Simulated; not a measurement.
All-electron atom: Am in [Rn] 5f7 7s1 7f1 (not the ground configuration). All-electron calculation, scalar-relativistic Kohn-Sham, PBE, spin-unpolarised, spherical densities, finite nucleus; Fermi nuclear charge, rms radius 5.9048 fm. Program: a radial shooting solver on a logarithmic mesh with Libxc functionals.

Radial electron density D(r) = 4 pi r^2 rho(r):

```
   r/bohr * D(r) (the largest magnitude, 184, reaches the edge; | marks zero)
0.0007769 |     *
 0.001131 |        *
 0.001661 |             *
 0.002439 |                    *
 0.003552 |                             *
 0.005215 |                                     *
 0.007656 |                                        *
  0.01115 |                                      *
  0.01637 |                                   *
  0.02404 |                                         *
  0.03529 |                                                      *
  0.05139 |                                                   *
  0.07546 |                                            *
   0.1108 |                                                      *
   0.1613 |                                       *
   0.2369 |                                    *
   0.3478 |                               *
   0.5065 |             *
   0.7436 |           *
    1.092 |     *
     1.59 |  *
    2.334 |*
    3.427 *
    4.992 *
    7.329 *
    10.76 *
    15.67 *
    23.01 *
    33.78 *
    49.19 *
```

D(r) has 6 maxima, at r = 0.00803, 0.0404, 0.113, 0.278, 10.7, 31.9 bohr, and minima at 0.0164, 0.0713, 0.199, 8.53 bohr, inside which lie 1.83, 10.80, 30.13, 94.05 electrons.

Timing: the run behind this needed 0.28 s of wall time on one thread (processor not recorded).
